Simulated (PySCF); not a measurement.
[Cu(CO)4]+: computed shieldings and shifts

[Cu(CO)4]+, [C4CuO4]+.

Geometry (Å), atoms numbered from 1 in this order:
```xyz
9

Cu    0.000   -0.006    0.014
C    -0.027   -0.015    2.010
O    -0.031   -0.018    3.131
C     1.894   -0.018   -0.618
O     2.955   -0.023   -0.978
C    -0.903    1.629   -0.687
O    -1.399    2.547   -1.095
C    -0.923   -1.628   -0.695
O    -1.433   -2.537   -1.107
```

Total charge +1.

GIAO calculations in PySCF 2.14 on the PBE0-D3(BJ)/def2-SVP structure: isolated species, non-relativistic, equivalent atoms averaged; basis pcSseg-1 (pcSseg-2 on Cu).

Q: Give the isotropic shieldings (ppm) with B3LYP, PBE, PBE0.

A: 
```csv
atoms,environment,B3LYP,PBE,PBE0
Cu1,Cu bonded to 4 C,272,7,319
O3/O5/O7/O9,oxygen bonded to C,-90.8,-84.1,-90.0
C2/C4/C6/C8,"carbon bonded to Cu, O",2.2,8.8,5.3
HOMO–LUMO gap (eV),–,7.01,4.86,7.55
```

Q: And the chemical shifts, against references computed in the same way?

A: 
| atoms | nucleus, reference | B3LYP | PBE | PBE0 |
| --- | --- | --- | --- | --- |
| O3/O5/O7/O9 | ¹⁷O, H2O | 424.8 | 418.7 | 424.5 |
| C2/C4/C6/C8 | ¹³C, TMS | 177.0 | 171.2 | 179.1 |

Q: Which part of the shielding of Cu1 depends on the functional?

A: Diamagnetic: B3LYP 2409, PBE 2409, PBE0 2410 ppm; paramagnetic: B3LYP -2137, PBE -2403, PBE0 -2091 ppm. The diamagnetic part, set mainly by inner electrons, hardly moves; the paramagnetic part goes with low-lying magnetically allowed excitations and carries the spread.

Q: What couplings does PBE/pcJ-1 (pcSseg-1 on Cu) give?

A: ¹J(C2,O3) = 22.2, ²J(C2,C4) = 4.9 Hz (averaged over equivalent pairs; isotopes ¹³C, ¹⁷O).

Unscaled 17O shifts of doubly bonded oxygen tend to come out too high, by tens of ppm or more. Experimental scales use liquid or dissolved standards, which lie at an offset from isolated H2O (liquid H2O: subtract about 36 ppm).

Wall time of the runs with 9 atoms in the input: B3LYP/pcSseg-1 Cu:pcSseg-2 NMR shielding, 29 s; PBE0/pcSseg-1 Cu:pcSseg-2 NMR shielding, 44 s; PBE/pcSseg-1 Cu:pcSseg-2 NMR shielding, 52 s; PBE/pcJ-1 Cu:pcSseg-1 indirect spin-spin coupling, 65 s. They ran on one thread of Arm Neoverse V1. Each time covers all that its run computed. The hosts were shared with other jobs.
